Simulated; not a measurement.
A nudged elastic band was laid between two geometries of C2H6ClGa + H2 (12 atoms, charge 0, multiplicity 1).

Theory: RKS PBE-D4/def2-SVP.

| Item | Value |
| --- | --- |
| movable images | 9 |
| climbing image | yes |
| spring | 5.0 eV/Å² |
| optimiser | quadratic models (default) |
| start path | through a guess of the saddle point |
| force threshold | 0.05 eV/Å |
| iteration limit | 60 |
| end points | relaxed |

Image 0:

```xyz
12
Properties=species:S:1:pos:R:3
Ga -0.041 0.540 0.098
C 1.766 0.027 0.688
C -1.014 0.236 -1.586
Cl -1.125 1.802 1.540
H -1.025 -1.798 1.098
H -1.327 -1.220 1.509
H 2.471 0.851 0.452
H 1.782 -0.128 1.783
H 2.121 -0.889 0.176
H -2.105 0.204 -1.399
H -0.694 -0.703 -2.081
H -0.811 1.078 -2.279
```

Image 10:

```xyz
12
Properties=species:S:1:pos:R:3
Ga -1.337 0.262 0.437
C 1.668 -0.465 0.783
C -1.058 0.164 -1.505
Cl -1.096 2.261 1.303
H 0.881 -1.204 1.037
H -1.821 -0.817 1.475
H 1.335 0.564 1.021
H 2.561 -0.695 1.395
H 1.919 -0.541 -0.291
H -1.997 0.462 -2.016
H -0.794 -0.862 -1.829
H -0.262 0.871 -1.811
```

Question: What changes between the two ends?

Answer: Bonds broken: Ga1–C2, H5–H6. Bonds formed: Ga1–H6, C2–H5. C2H6ClGa + H2 becomes CH4 + CH4ClGa.

Question: What energy profile does the band end with?

Answer: The forces met the threshold. The highest image is number 5 of 0 to 10, 31.7 kcal/mol above the first end and 40.5 kcal/mol above the last; the last end lies 8.8 kcal/mol below the first. A vibrational analysis at the climbing image gives one clearly imaginary mode, 1338i cm⁻¹: a first-order saddle point. The orbitals stay closed-shell, which can raise the energy where a bond breaks towards radicals; this wasn't checked here.

| image | path coordinate (Å) | energy (kcal/mol) | Ga1–C2 (Å) | H5–H6 (Å) | Ga1–H6 (Å) |
| --- | --- | --- | --- | --- | --- |
| 0 | 0.00 | 0.0 | 1.97 | 0.77 | 2.60 |
| 1 | 0.54 | 0.1 | 1.97 | 0.77 | 2.63 |
| 2 | 1.07 | 0.7 | 1.97 | 0.77 | 2.62 |
| 3 | 1.61 | 3.2 | 1.98 | 0.77 | 2.38 |
| 4 | 2.15 | 13.3 | 2.02 | 0.81 | 2.07 |
| 5 | 2.68 | 31.7 | 2.18 | 1.10 | 1.78 |
| 6 | 3.17 | 10.3 | 2.43 | 1.55 | 1.63 |
| 7 | 3.65 | -3.8 | 2.75 | 1.93 | 1.58 |
| 8 | 4.14 | -7.8 | 2.99 | 2.29 | 1.57 |
| 9 | 4.62 | -8.7 | 3.10 | 2.60 | 1.57 |
| 10 | 5.11 | -8.8 | 3.11 | 2.76 | 1.57 |

Question: What is the geometry of the highest image?

Answer: 
```xyz
12
Properties=species:S:1:pos:R:3
Ga -0.597 0.354 0.293
C 1.453 -0.237 0.766
C -1.063 0.149 -1.597
Cl -1.082 2.064 1.555
H 0.138 -0.870 1.196
H -0.936 -1.094 1.265
H 1.858 0.796 0.800
H 1.806 -0.720 1.704
H 1.876 -0.784 -0.098
H -2.152 0.283 -1.737
H -0.770 -0.856 -1.954
H -0.530 0.916 -2.193
```

Question: What are the harmonic wavenumbers there?

Answer: 1338i, 78, 89, 127, 129, 153, 392, 412, 419, 578, 610, 698, 737, 755, 914, 1153, 1173, 1192, 1368, 1378, 1380, 1385, 1608, 1858, 2967, 2991, 3054, 3099, 3100, 3106 cm⁻¹.

The band took 16 iterations and of the order of 9 core-minutes.

Run time: 4.5 min on 2 threads of Intel(R) Xeon(R) Platinum 8488C (Sapphire Rapids) (shared host), peak memory 0.19 GiB.
